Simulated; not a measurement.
Consider the formal loss of a carbene: `COB(O)O[SiH3]` → `[CH2]` (triplet) + `OB(O)O[SiH3]`.

Program: an electronic-structure code. Geometries: PBE0-D4/def2-TZVP. ΔE: electronic, gas phase. CBS: MP2 limit from def2 TZ/QZ plus the TZ coupled-cluster correction, frozen cores. This one scheme is used for every species. Functionals use def2-TZVPP. B3LYP here is the variant with VWN-RPA as its local correlation; programs differ in this. Triplets are unrestricted, without spin–orbit coupling. Each species was taken in one conformer, which may not be the lowest.

`COB(O)O[SiH3]`:

Cartesian coordinates in Å:
```
C 0.072 -2.087 0.199
O 0.240 -0.691 0.194
B -0.660 0.141 -0.421
O -1.777 -0.284 -1.079
O -0.423 1.479 -0.373
Si 0.809 2.317 0.330
H 0.913 -2.526 0.735
H -0.851 -2.381 0.712
H 0.065 -2.497 -0.818
H -1.898 -1.234 -1.081
H 0.839 2.083 1.796
H 0.552 3.752 0.062
H 2.117 1.928 -0.257
```

`[CH2]` (triplet):

Cartesian coordinates in Å:
```
C -0.045 0.117 0.246
H 0.986 -0.170 0.106
H -0.941 0.054 -0.352
```

`OB(O)O[SiH3]`:

```xyz
10

O     1.518    0.197    0.740
B     0.625    0.829   -0.076
O     0.908    2.076   -0.554
O    -0.543    0.202   -0.403
Si   -1.113   -1.285    0.038
H     2.302    0.724    0.905
H     0.208    2.417   -1.115
H    -0.198   -2.356   -0.428
H    -1.274   -1.368    1.511
H    -2.434   -1.435   -0.618
```

| level | ΔE (kJ/mol) | difference from CCSD(T)/CBS |
| --- | --- | --- |
| PBE-D4 | 377.3 | 9.7 |
| r2SCAN-D4 | 348.1 | -19.5 |
| B3LYP-D4 | 366.5 | -1.1 |
| B3LYP | 356.9 | -10.7 |
| HF/def2-TZVPP | 228.0 | -139.6 |
| MP2/def2-TZVPP | 365.3 | -2.3 |
| SCS-MP2/def2-TZVPP | 370.6 | 3.0 |
| MP2/def2-QZVPP | 371.0 | 3.4 |
| SCS-MP2/def2-QZVPP | 377.4 | 9.8 |
| CCSD/CBS(def2) | 356.5 | -11.1 |
| CCSD(T)/CBS | 367.6 | 0 |

Largest T1 diagnostic among the species: 0.012.

From PBE to PBE0 (25 % exact exchange), in def2-TZVPP and without D4, ΔE moves by −9.9 kJ/mol. The D4 term adds +9.6 kJ/mol with B3LYP and +5.4 kJ/mol with PBE0; it sums over pairs of atoms, weighted by their polarisabilities, and B3LYP, whose exchange is more repulsive, gets the larger term. In def2-TZVPP, CCSD(T) changes the Hartree–Fock value by +130.1 kJ/mol (the triples alone add +11.2 kJ/mol) and MP2 changes it by +137.3 kJ/mol.

CCSD(T)/CBS has its own doubt, a few kJ/mol and more with outer-core shells, so smaller differences from it don't rank the levels.

Wall-clock times of runs on species here (3 to 13 atoms): PBE0-D4/def2-TZVPP single point (3 runs), 0.5 to 2.5 s each on 2 to 4 threads, plus one NVIDIA H100 GPU for one of the runs; r2SCAN-D4/def2-TZVPP single point (3 runs), 0.91 to 4.4 s each on 2 to 4 threads, plus one NVIDIA H100 GPU for one of the runs; CCSD(T)/def2-QZVPP single point, 5.5 s on 2 threads; PBE0-D4/def2-TZVP vibrational analysis (2 runs), 1.9 s to 1.9 min each on 2 to 4 threads. They ran on AMD EPYC 7R13 or Arm Neoverse V1. The hosts and some GPUs were shared, so the times are rough. The program was a development build.
